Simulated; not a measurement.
`FC#[C][AlH2]` + `O[SiH2][AlH2]` → `[AlH2][O][SiH2][AlH2]` + `C#CF`  (ligand exchange at the Al–C bond)

Computed with an electronic-structure code on PBE0-D4/def2-TZVP structures; ΔE is electronic, products minus reactants. CBS: MP2 limit from def2 TZ/QZ plus the TZ coupled-cluster correction, frozen cores. This one scheme is used for every species. Functionals use def2-TZVPP. B3LYP here is the variant with VWN-RPA as its local correlation; programs differ in this. One conformer a species, not always the lowest.

`FC#[C][AlH2]`:

```xyz
6

F     0.100   -2.882   -1.036
C     0.059   -1.689   -0.609
C     0.020   -0.551   -0.202
Al   -0.043    1.230    0.443
H    -1.451    1.904    0.685
H     1.315    1.989    0.720
```

`O[SiH2][AlH2]`:

```xyz
8

O     1.616   -0.181    0.903
Si    0.198    0.569    0.472
Al   -0.999   -0.847   -1.144
H     2.176    0.276    1.533
H    -0.641    0.837    1.685
H     0.476    1.926   -0.099
H    -2.404   -0.345   -1.696
H    -0.422   -2.235   -1.653
```

`[AlH2][O][SiH2][AlH2]`:

Cartesian coordinates in Å:
```
Al 2.109 -0.660 -1.250
O 1.014 -0.064 -0.123
Si -0.044 0.510 0.982
Al -2.383 0.160 0.282
H 2.543 -2.174 -1.135
H 2.636 0.326 -2.367
H 0.222 1.965 1.213
H 0.212 -0.150 2.300
H -3.591 0.631 1.205
H -2.717 -0.543 -1.107
```

`C#CF`:

Cartesian coordinates in Å:
```
C -0.212 -0.592 0.158
C 0.178 0.497 -0.133
F 0.592 1.657 -0.443
H -0.558 -1.562 0.418
```

```tsv
level	ΔE (kJ/mol)
B3LYP-D4	-90.9
CCSD(T)/def2-SVP	-93.7
```

**Question.** What does CCSD(T)/CBS give? (An estimate is asked.)

**Answer.** The calculation gave: -86.9 kJ/mol. The listed levels differ from it by -4.0, -6.8 kJ/mol.

Largest T1 diagnostic among the species: 0.013.

From PBE to PBE0 (25 % exact exchange), in def2-TZVPP and without D4, ΔE moves by −3.6 kJ/mol. Leaving LDA and LC-ωPBE aside and taking each functional with its dispersion term where it has one, the values, not all of them listed here, spread over 20.2 kJ/mol, from BHLYP-D4 to revPBE-D4. LDA lies −7.1 kJ/mol from PBE without D4. The D4 term adds −3.1 kJ/mol with B3LYP and −1.9 kJ/mol with PBE0; it sums over pairs of atoms, weighted by their polarisabilities, and B3LYP, whose exchange is more repulsive, gets the larger term.

CCSD(T)/CBS has its own doubt, a few kJ/mol and more with outer-core shells, so smaller differences from it don't rank the levels.

Wall-clock times of runs on species here (4 to 10 atoms): CCSD(T)/def2-SVP single point (4 runs), 1.1 to 3.1 s each; PBE-D4/def2-TZVPP single point (4 runs), 1.2 to 3.6 s each; LC-wPBE/def2-TZVPP single point (4 runs), 1.8 to 4.1 s each; BHLYP-D4/def2-TZVPP single point (4 runs), 2 to 4.4 s each; PBE0-D4/def2-TZVP relaxation (4 runs), 7 to 71 s each; PBE0-D4/def2-TZVP vibrational analysis (4 runs), 20 s to 2.8 min each. They ran on 2 threads of various AMD EPYC and Arm Neoverse processors. The hosts were shared with other jobs. The program was a development build.
